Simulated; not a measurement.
The Ge1–H3 bond of FGeH3 (SMILES [F][GeH3]) is stretched (multiplicity 1, the rest rigid).
Geometry at rest (charge 0, multiplicity 1):
```xyz
5

Ge    -0.3005     0.1226    -0.0579
F      1.2981    -0.5297     0.2501
H     -0.9424    -0.7984    -1.1039
H     -0.0854     1.5490    -0.5810
H     -1.0394     0.0929     1.2866
```

Cores are frozen in the correlated methods. Filled d and f shells under p-block atoms count as core.

The values were computed with an electronic-structure code (Gaussian basis) for Hartree–Fock, density functionals and correlated methods. Each number belongs to the level named beside it.

Energies above the point at 1.534 Å (the B3LYP-D3(BJ) bond length), FIC-MRCISD+Q on CASSCF(2,2)/cc-pVTZ (kcal/mol): 6.18 at 1.381 Å; 3.73 at 1.688 Å; 89.62 at 4.910 Å.

### Question
Take the last value as the depth D of a Morse curve D(1 − e^(−a(R − R₀)))², fit a and R₀ to the two near points, and test it at 2.071 and 2.685 Å.

### Answer

With D = 89.6, both near points (counted from the curve's value at 1.534 Å) are met by a = 1.50 Å⁻¹ and R₀ = 1.536 Å, so k = 2Da² = 405 kcal/(mol Å²). The curve then gives 27.4 and 60.6 kcal/mol; the level itself gives 28.6 and 66.2, so Morse is off by -1.2 and -5.6.

The program is an electronic-structure code.
